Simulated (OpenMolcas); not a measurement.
# Th3+: moving or changing the point charges

Th3+ among 6 point charges of -1 e arranged as an octahedron (Oh), 2.77 Å from the ion.

```yaml
Program: OpenMolcas
Method: "SS-CASPT2, IPEA 0.25 Eh, imaginary shift 0.1 Eh (closed shells correlated: 6s 6p)"
Basis: ANO-RCC-VTZP [9s8p6d4f2g1h]
Scalar_Hamiltonian: DKH2, point nucleus
Active_space: 1 electron in 7 orbitals (5f)
State_averaging: 2S+1 = 2 odd, 7 roots
Spin-orbit_coupling: state interaction with AMFI integrals over the reference wave functions
```

Runs around this geometry, states (labels of O, the rotations of Oh). Energies in cm-1 above the lowest state or level, χT in cm3 K/mol.

```csv
R (Å),Ground state,First state of that spin,First gap with spin-orbit (degeneracies),Width of lowest J,χT at 300 K
2.77,2A2,2T2 1840,"2250 (2, 4)",2247,0.194
2.93,2A2,2T2 1480,"1910 (2, 4)",1911,0.229
3.2,2A2,2T2 1030,"1480 (2, 4)",1485,0.292
```

Taking the width of the lowest J multiplet as R^-n, n = -ln(1485 / 2247) / ln(3.2 / 2.77) = 2.9 between the shortest and longest distance.

Roots that are degenerate in the reference are averaged as groups; the widest CASPT2 spread within a group is 200 cm-1 (the 3-fold group of multiplicity 2 near 4650 cm-1 above the lowest state of its run, R = 2.77). Shifts and gaps below about the spread of the groups concerned are not significant. This is an electrostatic model: the charges have no orbitals. No measured value stands beside these numbers.

Time and hardware: 3 timed runs behind this took 4.1 to 7 s of wall time each, on one thread (processor not recorded).
